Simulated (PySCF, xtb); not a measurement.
CH₇FOSi₂, SMILES O[Si@@H](F)C[SiH3]. The values are those of a single conformer.

Harmonic wavenumbers (cm⁻¹) from GFN2-xTB (xtb) at its own minimum, in rising order: 33, 110, 112, 194, 214, 262, 305, 491, 521, 643, 675, 705, 724, 762, 783, 790, 794, 799, 858, 929, 1019, 1143, 1449, 2223, 2241, 2283, 2340, 2976, 2990, 3659.

### Question
What does PBE0-D3(BJ)/def2-SVP (PySCF) give at its own minimum? (An estimate is asked for; the answer gives what the named calculation found.)

### Answer
33, 106, 150, 221, 279, 286, 356, 494, 566, 688, 727, 760, 802, 832, 859, 895, 933, 944, 954, 969, 1014, 1086, 1373, 2226, 2229, 2256, 2263, 3076, 3143, 3943. Paired by order, the mean absolute difference is 65 cm⁻¹ and the zero-point energies are 47.2 and 49.3 kcal/mol.
